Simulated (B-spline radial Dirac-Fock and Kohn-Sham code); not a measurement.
# Ionisation of each subshell: Np⁶⁷⁺

System: the Np⁶⁷⁺ ion in the configuration [Ar] 3d8; nuclear rms radius 5.7436 fm (A = 237).

Input of the calculation (task.json; shells as n, l, electrons):

```json
{"items": [{
  "Z": 93,
  "q": 67,
  "cfg": [[1, 0, 2], [2, 0, 2], [2, 1, 6], [3, 0, 2], [3, 1, 6], [3, 2, 8]],
  "A": 237,
  "rrms": 5.7436,
  "do": ["binding"]
}]}
```

Command: `python xray_run.py task.json out`

Calculated with an atomic code on a B-spline grid, using relaxed Dirac-Fock hole states (ΔSCF) with Breit and QED corrections and a finite nucleus. No correlation. Energies are counted from the vacuum level.

All terms are in eV, carry their sign (relaxation lowers the binding energy) and add up to the binding energy; ⟨r⟩ is the mean radius of the orbital in the initial state.

```
subshell  −ε (Koopmans)  relaxation    Gaunt  retardation  self-energy  vacuum polarisation  binding energy  ⟨r⟩ (bohr)
       K       124234.9      -54.98  -548.29        52.31      -357.23                90.63        123417.3       0.013
      L1        27173.2      -18.23   -68.45         5.29       -59.49                14.54         27046.9       0.055
      L2        26377.7      -22.89  -113.78        10.41        -5.86                 1.82         26247.4       0.045
      L3        22301.4      -17.96   -71.84        16.98        -5.82                -0.37         22222.4       0.055
      M1        10026.0       -2.74   -16.10         1.45       -14.98                 3.63          9997.3       0.141
      M2         9681.5       -3.47   -25.90         2.22        -2.05                 0.54          9652.8       0.132
      M3         8666.6       -2.50   -16.39         4.10        -1.86                -0.09          8649.9       0.148
    M4,5         8050.4       -3.49   -10.31         1.53         0.31                -0.10          8038.3       0.132
```

For the deepest level, K (1s), the Breit terms make up -0.402 % of the binding energy, QED -0.216 % and orbital relaxation -0.045 %.

Going to the tabulated ground configuration of the next ion removes an electron from M4,5 (3d), computed at 8038.3 eV. NIST lists 7950 ± 40 eV as the ionisation energy of this species (theoretical), -88.34 eV from the computed value. Where a p, d or f shell is open in either ion the computed value averages over both j values and all terms, while the table refers to the lowest levels; that difference holds spin-orbit splitting (largest in heavy or highly charged ions), term energies where several electrons share open shells, and correlation, and it can reach 10 % or more.
